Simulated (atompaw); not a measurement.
**Before and after: PAW (atompaw) potential for einsteinium (Es)**

Es (Z = 99), PAW, made with atompaw 4.2.0.5 (LDA (PW92), scalar-relativistic). Core [Xe] 4f14 5d10, reference 5f11 6s2 6p6 6d0 7s1.5 7p0.5. Waves: 6s (bound): rc 2.35 bohr; 7s (bound): rc 3.00 bohr; 6p (bound): rc 2.95 bohr; 7p (bound): rc 2.80 bohr; 6d (bound, empty): rc 3.00 bohr; 6d channel at 0.25 Ry: rc 3.00 bohr; 5f (bound): rc 1.25 bohr; 5f channel at 2.65 Ry: rc 1.25 bohr. Local part: ultrasoft scheme with l = 4 at 0 Ry, radius 2.10 bohr. Core correction: smooth core density matched at 2.70 bohr. Augmentation charge: besselshape compensation charge, radius 2.30 bohr; PAW radius 3.00 bohr; waves and projectors: custom polynom vanderbiltortho.

Change: all radii scaled by about 0.79 (s 1.86, p 2.34, d 2.38, f 1.00 bohr); local potential ultrasoft scheme with l = 4 at 0 Ry, radius 1.66 bohr; augmentation besselshape compensation charge, radius 1.82 bohr; PAW radius 2.38 bohr; waves and projectors: custom polynom vanderbiltortho; core correction smooth core density matched at 2.14 bohr.

Cutoffs: the cutoffs (Ry, on a coarse ladder) from which the occupation-weighted sum of valence levels, in a spherical-Bessel basis at the reference potential, stays within 10 and 1 mRy of its value at 400 Ry; they do not see the model core or the augmentation charge, which bear on the density cutoff.

Problem. What does the change do?

Solution. The potential gets harder (140 Ry and 230 Ry → 200 Ry and 300 Ry); a bound ghost appears in p, which as a rule spoils a file. A smaller radius makes the pseudo-wave follow the all-electron one further in, where it bends more sharply, so more plane waves are needed.

| quantity | base | changed |
| --- | --- | --- |
| cutoff, loose | 140 Ry | 200 Ry |
| cutoff, tight | 230 Ry | 300 Ry |
| loose cutoff by channel (10 mRy a level) | s 10 Ry, p 8 Ry, f 80 Ry | s 12 Ry, p 12 Ry, f 110 Ry |
| bound ghosts | none | p |
| lowest overlap eigenvalue by channel | s 0.48, p 1.00, d 0.93, f 0.92 | s 0.59, p 0.67, d 0.98, f 1.00 |

 A true bound ghost makes a file unfit for plane-wave use even where its test errors are small: the radial tests pick states by their node count and pass the ghost by. The cutoffs see the waves, projectors and local potential, not the compensation charge or the core.

Two timed runs behind this needed 17 s of wall time each, on one thread (processor not recorded).
